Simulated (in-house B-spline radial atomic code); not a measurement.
Configurations of Rn⁴⁺, with energies counted from [Xe] 4f14 5d10 6s2 (6p1/2)2. Computed with a radial B-spline atomic code at the basis-set limit: Dirac-Hartree-Fock, average of each configuration as written, Fermi nucleus of rms radius 5.6915 fm. Energies include first-order Breit, QED and recoil terms.

Occupations are held fixed; configurations that lie above the ionisation limit could autoionise.

```tsv
configuration	E - E(ref) (eV)	highest orbital	its <r> (bohr)
[Xe] 4f14 5d10 6s2 (6p1/2)1 (6p3/2)1	4.4695	6p3/2	2.163
[Xe] 4f14 5d10 6s2 (6p3/2)1 (10f5/2)1	52.981	10f5/2	20.54
[Xe] 4f14 (5d3/2)3 (5d5/2)6 6s2 (6p3/2)2 (6g7/2)1	101.23	6g7/2	8.568
[Kr] 4d10 4f14 5s2 (5p1/2)2 (5p3/2)3 5d10 6s2 (6p1/2)2 10s1	171.73	10s1/2	12.49
[Kr] 4d10 4f14 5s2 (5p1/2)1 (5p3/2)4 5d10 6s2 (6p3/2)2 9s1	212.53	9s1/2	8.874
[Xe] (4f5/2)5 (4f7/2)8 5d10 6s2 (6p1/2)2 (7p1/2)1	255.86	7p1/2	3.939
```

Task: Order these further configurations by energy, lowest first.
A. [Xe] 4f14 5d10 6s2 (6p1/2)1 (10d3/2)1
B. [Kr] (4d3/2)3 (4d5/2)6 4f14 5s2 5p6 5d10 6s2 (6p1/2)1 (6p3/2)2
C. [Xe] 4f14 5d10 6s2 (6p1/2)1 (9p3/2)1
D. [Xe] (4f5/2)5 (4f7/2)8 5d10 6s2 (6p3/2)2 (6d3/2)1
E. [Kr] (4d3/2)3 (4d5/2)6 4f14 5s2 5p6 5d10 6s2 (6p1/2)1 (6p3/2)1 9s1

Result: C (42.166 eV), A (45.955 eV), D (261.19 eV), B (572.03 eV), E (610.37 eV).

Task: How far above the reference does [Xe] 4f14 5d10 6s2 (6p1/2)1 (7p3/2)1 lie?

Result: 28.619 eV; its least bound orbital is 7p3/2 with <r> = 4.293 bohr.

Timing: 13 timed runs behind this took 1.5 to 3.5 s of wall time each (median 1.8 s), on one thread (processor not recorded).
